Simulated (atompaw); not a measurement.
Pseudopotential generation for B: PAW (atompaw), PBE, scalar-relativistic.

atompaw 4.2.0.5 input, output lines left out:

```
B 5
GGA-PBE scalarrelativistic loggrid 1500 logderivrange -4 5 226
2 2 0 0 0 0
2 0 1
2 1 0
0 0 0
c
v
v
1
1.60 1.45 1.55 1.60
y
-1.8
n
y
3.15
n
bloechl sinc
2 0 ultrasoft
```

All-electron outer shells of the reference configuration (PBE, scalar-relativistic, ld1.x):

| shell | level (eV) | outermost node (bohr) | outermost maximum (bohr) |
| --- | --- | --- | --- |
| 2s | -31.48 | 0.45 | 1.37 |
| 2p | -25.49 | – | 1.26 |

Question: Does the generator finish with these settings?

Answer: No. atompaw 4.2.0.5 stopped with "atompaw: The overlap operator has at least one negative eigenvalue!": the overlap operator built from these waves and projectors is not positive definite.

The atompaw run behind this lasted 0.17 s of wall time on one thread (processor not recorded).
